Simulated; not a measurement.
`O[SiH2]BO[SiH3]` + `N=CF` → `[SiH3]BO[SiH3]` + `N=C(O)F`  (formal exchange of groups at the Si–O bond)

Computed with an electronic-structure code on PBE0-D4/def2-TZVP structures; ΔE is electronic, products minus reactants. CCSD(T)/CBS is the MP2 limit (def2-TZVPP, def2-QZVPP) plus CCSD(T) − MP2 in def2-TZVPP, frozen cores. This one scheme is used for every species. Functionals use def2-TZVPP. B3LYP here is the variant with VWN-RPA as its local correlation; programs differ in this. One conformer a species, not always the lowest.

`O[SiH2]BO[SiH3]`:

Cartesian coordinates in Å:
```
O 1.688 -2.661 -0.831
Si 0.316 -1.745 -0.993
B 0.370 -0.028 0.097
O -0.772 0.674 0.252
Si -1.118 2.096 1.037
H 2.528 -2.213 -0.931
H 0.080 -1.387 -2.428
H -0.798 -2.633 -0.568
H 1.385 0.403 0.599
H -1.661 3.045 0.038
H 0.118 2.642 1.656
H -2.136 1.807 2.073
```

`N=CF`:

Z-matrix (Å, degrees):
```
C
N 1 1.242
F 1 1.328 2 120.0
H 1 1.092 2 129.8 3 -180.0
H 2 1.016 1 110.6 3 -180.0
```

`[SiH3]BO[SiH3]`:

Cartesian coordinates in Å:
```
Si 0.032 -0.336 -2.280
B -0.492 -0.143 -0.327
O 0.431 0.174 0.603
Si 0.326 0.400 2.246
H 1.479 -0.094 -2.536
H -0.760 0.618 -3.109
H -0.307 -1.709 -2.755
H -1.637 -0.309 0.025
H 1.231 -0.577 2.895
H -1.074 0.194 2.696
H 0.771 1.782 2.542
```

`N=C(O)F`:

Cartesian coordinates in Å:
```
N -0.582 -0.140 0.884
C 0.148 -0.145 -0.129
O 0.340 0.881 -0.943
F 0.860 -1.171 -0.572
H -0.579 -1.036 1.358
H -0.188 1.611 -0.597
```

```
             level  ΔE (kcal/mol)  difference from CCSD(T)/CBS
            PBE-D4           17.1                         -5.5
         r2SCAN-D4           18.2                         -4.4
           PBE0-D4           17.5                         -5.1
           ωB97M-V           20.0                         -2.6
            B2PLYP           21.3                         -1.3
            r2SCAN           18.1                         -4.5
              PBE0           17.4                         -5.2
             B3LYP           20.3                         -2.3
     HF/def2-TZVPP           20.9                         -1.7
    MP2/def2-TZVPP           22.2                         -0.4
SCS-MP2/def2-TZVPP           22.5                         -0.1
    MP2/def2-QZVPP           23.2                          0.6
SCS-MP2/def2-QZVPP           23.6                          1.0
      HF/CBS(def2)           21.6                         -1.0
     MP2/CBS(def2)           23.7                          1.1
    CCSD/CBS(def2)           23.0                          0.4
       CCSD(T)/CBS           22.6                            0
```

Largest T1 diagnostic among the species: 0.014.

CCSD(T)/CBS has its own doubt, a few kJ/mol and more with outer-core shells, so smaller differences from it don't rank the levels.

Wall-clock times of runs on species here (5 to 12 atoms): PBE-D4/def2-TZVPP single point (4 runs), 0.8 to 3.6 s each on 2 to 4 threads; r2SCAN-D4/def2-TZVPP single point (4 runs), 1.5 to 7 s each on 2 to 4 threads; wB97M-V/def2-TZVPP single point (4 runs), 2.8 to 18 s each on 2 to 4 threads; MP2/def2-QZVPP single point (3 runs), 6.5 to 32 s each on 2 to 4 threads; PBE0-D4/def2-TZVP relaxation (4 runs), 7 s to 2 min each on 2 to 4 threads; CCSD(T)/def2-QZVPP single point, 5.7 min on 2 threads. They ran on Arm Neoverse V1 or Arm Neoverse V2. The hosts were shared, so the times are rough. The program was a development build.
